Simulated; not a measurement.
Reaction (cleavage of the Ge–Al bond): `[Cl][AlH][GeH3]` + `BNC` → `B[N](C)[GeH3]` + `[AlH2][Cl]`

Program: an electronic-structure code. Geometries: PBE0-D4/def2-TZVP. ΔE: electronic, gas phase. CCSD(T)/CBS adds triple-zeta CCSD(T) − MP2 to the extrapolated MP2 energy (def2 sets, frozen cores). This one scheme is used for every species. For Ge outer-core shells are correlated without core-valence functions, which leaves a few kJ/mol of doubt a bond. Scalar relativity is left out up to krypton.

`[Cl][AlH][GeH3]`:

```xyz
7

Cl    0.894   -2.351   -1.510
Al   -0.407   -1.301   -0.236
Ge    0.187    1.038    0.280
H    -1.667   -2.094    0.293
H     1.563    1.118    0.966
H     0.270    1.882   -1.005
H    -0.838    1.709    1.213
```

`BNC`:

Z-matrix (Å, degrees):
```
C
N 1 1.444
H 1 1.090 2 109.0
H 1 1.094 2 111.6 3 119.5
H 1 1.094 2 111.6 3 -119.5
B 2 1.383 1 126.9 3 0.1
H 2 1.008 1 113.9 3 -179.9
H 6 1.197 2 118.8 1 180.0
H 6 1.199 2 118.9 1 -0.0
```

`B[N](C)[GeH3]`:

```xyz
12

B     0.023    1.620    0.356
N    -0.067    0.250    0.145
C    -0.883   -0.620    0.974
Ge    0.857   -0.597   -1.231
H     0.714    2.284   -0.364
H    -0.595    2.115    1.259
H    -1.380   -0.032    1.747
H    -0.276   -1.389    1.464
H    -1.651   -1.130    0.383
H     1.773   -1.665   -0.604
H     1.658    0.460   -1.992
H    -0.173   -1.296   -2.138
```

`[AlH2][Cl]`:

Z-matrix (Å, degrees):
```
Al
Cl 1 2.097
H 1 1.575 2 117.5
H 1 1.575 2 117.5 3 -180.0
```

```json
{"species": "`[Cl][AlH][GeH3]`", "CCSD(T)/CBS(def2) energy (Eh)": "-2780.36873"}
{"species": "`BNC`", "CCSD(T)/CBS(def2) energy (Eh)": "-121.18426"}
{"species": "`B[N](C)[GeH3]`", "CCSD(T)/CBS(def2) energy (Eh)": "-2198.49616"}
{"species": "`[AlH2][Cl]`", "CCSD(T)/CBS(def2) energy (Eh)": "-703.04476"}
```

Q: Work out ΔE.

A: ΔE = (-2198.49616) + (-703.04476) − (-2780.36873) − (-121.18426) = 0.01207 Eh = +7.6 kcal/mol.

Largest T1 diagnostic among the species: 0.013.

The D4 term adds −1.6 kcal/mol with B3LYP and −0.8 kcal/mol with PBE0; it sums over pairs of atoms, weighted by their polarisabilities, and B3LYP, whose exchange is more repulsive, gets the larger term. From BLYP to BHLYP (50 % exact exchange), in def2-TZVPP and without D4, ΔE moves by −2.1 kcal/mol.

B3LYP here is the variant with VWN-RPA as its local correlation; programs differ in this.

Wall-clock times of runs on species here (4 to 12 atoms): PBE0-D4/def2-TZVPP single point (4 runs), 0.5 to 4.4 s each on 2 to 4 threads; PBE0-D4/def2-TZVP relaxation (4 runs), 1.8 to 9.5 s each on 2 to 4 threads, plus one NVIDIA H100 GPU for one of the runs; CCSD(T)/def2-TZVPP single point (4 runs), 0.85 to 26 s each on 2 to 4 threads, plus one NVIDIA H100 GPU for one of the runs; PBE0-D4/def2-TZVP vibrational analysis (4 runs), 2.9 to 63 s each on 2 to 4 threads, plus one NVIDIA H100 GPU for one of the runs. They ran on various AMD EPYC and Arm Neoverse processors (where recorded). Some hosts and some GPUs were shared, so the times are rough. The program was a development build.
